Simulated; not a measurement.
Reactions of `N[BH][SnH3]`.

Isolated molecules relaxed with PBE0-D4/def2-TZVP; ΔE leaves out vibrations. CBS: MP2 limit from def2 TZ/QZ plus the TZ coupled-cluster correction, frozen cores. This one scheme is used for every species. Functionals use def2-TZVPP. Elements past krypton have def2 core potentials. For Ga, Sn outer-core shells are correlated without core-valence functions, which leaves a few kJ/mol of doubt a bond. Scalar relativity is left out up to krypton. One conformer a species, not always the lowest.

| reaction | CCSD(T)/def2-SVP (kJ/mol) | HF/CBS(def2) (kJ/mol) | RPA@PBE/def2-TZVPP (kJ/mol) | CCSD(T)/CBS(def2) (kJ/mol) |
| --- | --- | --- | --- | --- |
| `N[BH][SnH3]` + `BN=C=O` → `O=C=[N][SnH3]` + `BBN` | 99 | 66 | 82 | 84 |
| `N[BH][SnH3]` + `FCC(F)(F)F` → `NBCF` + `F[C](F)(F)[SnH3]` | 25 | 19 | 15 | 12 |
| `N[BH][SnH3]` + `[SiH3][AlH][Cl]` → `[SiH3][Al]([Cl])[SnH3]` + `BN` | -50 | -55 | -48 | -54 |
| `N[BH][SnH3]` + `N=CO` → `N=[CH][SnH3]` + `NBO` | -88 | -101 | -91 | -93 |
| `N[BH][SnH3]` + `C[SiH3]` → `C[SiH2]BN` + `[SnH4]` | 14 | 17 | 17 | 21 |
| `N[BH][SnH3]` + `NC=O` → `NBNC=O` + `[SnH4]` | -96 | -101 | -82 | -78 |
| `N[BH][SnH3]` + `N=COCF` → `N=COBN` + `F[CH2][SnH3]` | -138 | -147 | -134 | -144 |
| `N[BH][SnH3]` + `N=[C](O)[GaH2]` → `N=C(O)BN` + `[GaH2][SnH3]` | -90 | -98 | -78 | -86 |
| `N[BH][SnH3]` + `OBF` → `[OH][SnH3]` + `NBBF` | 192 | 162 | 161 | 165 |
| `N[BH][SnH3]` + propane → `CC(C)BN` + `[SnH4]` | -1 | 1 | 4 | 9 |

Largest T1 diagnostic: 0.017, for `BN=C=O`.

Wall-clock times of runs on species here (5 to 15 atoms): PBE0-D4/def2-TZVPP single point (29 runs), 0.3 to 5.5 s each; CCSD(T)/def2-SVP single point (29 runs), 0.25 to 11 s each; CCSD(T)/def2-TZVPP single point (29 runs), 1.8 s to 14 min each; PBE0-D4/def2-TZVP vibrational analysis (29 runs), 7 s to 4.6 min each. They ran on 2 to 4 threads of various AMD EPYC, Arm Neoverse and Intel Xeon processors (where recorded). Some hosts were shared, and the program was a development build.
